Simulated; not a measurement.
Ar II, 17 electrons, occupied as [Ne] 3s2 3p5 (the NIST ground configuration). Calculated with a radial shooting solver on a logarithmic mesh with Libxc functionals: Dirac Kohn-Sham, HCTH/407, spin-unpolarised, spherical densities, point nucleus; open shells fill j = l - 1/2 first.

Normalised radial functions P(r) = r R(r) (large component), r in bohr:

| r | 2s1/2 |
|---|---|
| 0.008234 | 0.3048 |
| 0.0118 | 0.4073 |
| 0.01692 | 0.5277 |
| 0.02425 | 0.6524 |
| 0.03475 | 0.7499 |
| 0.04981 | 0.7623 |
| 0.0714 | 0.6079 |
| 0.1023 | 0.2096 |
| 0.1455 | -0.4160 |
| 0.2086 | -1.1331 |
| 0.2989 | -1.5918 |
| 0.4285 | -1.4998 |
| 0.6142 | -0.9393 |
| 0.8803 | -0.3613 |
| 1.262 | -0.0746 |
| 1.808 | -0.0065 |
| 2.592 | -0.0002 |
| 3.715 | 0.0000 |
| 5.325 | 0.0000 |

2s1/2: eigenvalue -312.39 eV, 1 radial node at r = 0.117 bohr, <r> = 0.413 bohr, 90 % of the charge inside 0.644 bohr.

Cost: the calculation behind this needed 0.07 s on one thread (processor not recorded).
